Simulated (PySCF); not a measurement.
A PySCF script (with the pyscf-properties extension) for the NMR shieldings of `Sc1cccc2c1C=C[SiH2]2`, C$_{8}$H$_{8}$SSi, on a GFN2-xTB geometry:

```python
import basis_set_exchange as bse
import numpy as np
from pyscf import gto, dft
from pyscf.prop import nmr

atoms = """
S     1.610857    2.669235    0.104799
C     1.213137    0.941745    0.086544
C     2.213913   -0.020673    0.171406
C     1.889846   -1.363800    0.158887
C     0.564283   -1.767731    0.059693
C    -0.438506   -0.825019   -0.026404
C    -0.116768    0.543329   -0.012542
C    -1.257146    1.439839   -0.109074
C    -2.463985    0.868882   -0.200564
Si   -2.314394   -1.007384   -0.174486
H     2.928454    2.500897    0.208890
H     3.249324    0.282307    0.248554
H     2.678559   -2.098691    0.227931
H     0.321388   -2.820263    0.049662
H    -1.086714    2.507898   -0.104538
H    -3.363817    1.455980   -0.278904
H    -2.915049   -1.642614    0.999833
H    -2.722141   -1.657621   -1.421344
"""
names = dict.fromkeys(["S", "C", "Si", "H"], "pcSseg-1")
basis = {el: gto.basis.parse(bse.get_basis(n, elements=[el], fmt="nwchem")) for el, n in names.items()}
mol = gto.M(atom=atoms, basis=basis, charge=0, verbose=0)
mf = dft.RKS(mol, xc="PBE0")
mf.grids.level = 2
mf.grids.alignment = dft.numint.BLKSIZE   # the property module wants whole blocks of grid points
mf.conv_tol = 1e-9
mf.kernel()

calc = nmr.RKS(mf)   # GIAO
C = mf.mo_coeff
Co = C[:, mf.mo_occ > 0]
resp = mf.gen_response(singlet=True, hermi=2)
def vind(x):   # induced exchange potential for any number of trial vectors
    d = np.einsum("pi,xij,qj->xpq", C, 2 * x.reshape(-1, C.shape[1], Co.shape[1]), Co, optimize=True)
    return np.einsum("xpq,pi,qj->xij", resp(d - d.transpose(0, 2, 1)), C, Co, optimize=True).ravel()
mo1, _ = nmr.rhf.solve_mo1(calc, with_cphf=vind)
sigma = calc.kernel(mo1)
for i, s in enumerate(sigma):   # ppm
    print("%2d %-2s %9.2f" % (i, mol.atom_pure_symbol(i), np.trace(s) / 3))
```

Question: Give the expected output.

Answer: 
```
 0 S     513.50
 1 C      48.67
 2 C      51.90
 3 C      53.77
 4 C      51.31
 5 C      45.43
 6 C      37.65
 7 C      29.68
 8 C      54.38
 9 Si    392.25
10 H      28.16
11 H      24.50
12 H      24.50
13 H      24.21
14 H      23.89
15 H      25.36
16 H      26.87
17 H      26.87
```

These numbers come from an equivalent density-fitted implementation of the same equations, which agrees with the script to about 0.01 ppm for H and up to a few tenths of a ppm for heavy atoms, so last digits may differ.

Question: Turn these shieldings into chemical shifts. Referencing at the same level of theory: ³³S (503.73 ppm) against CS2; TMS for ¹³C (186.93 ppm) and ²⁹Si (349.16 ppm) and ¹H (31.72 ppm).

Answer: Averaging equivalent atoms: S 0: -10; C 7: 157.2; C 6: 149.3; C 5: 141.5; C 1: 138.3; C 4: 135.6; C 2: 135.0; C 3: 133.2; C 8: 132.5; Si 9: -43.1; H 14: 7.83; H 13: 7.51; H 12: 7.22; H 11: 7.21; H 15: 6.36; H 16/17: 4.85; H 10: 3.55 ppm. 

Size and cost of the density-fitted run: 224 basis functions, 65 s wall time on 1 thread of an Arm Neoverse V1, shared host; peak memory 1.1 GiB.
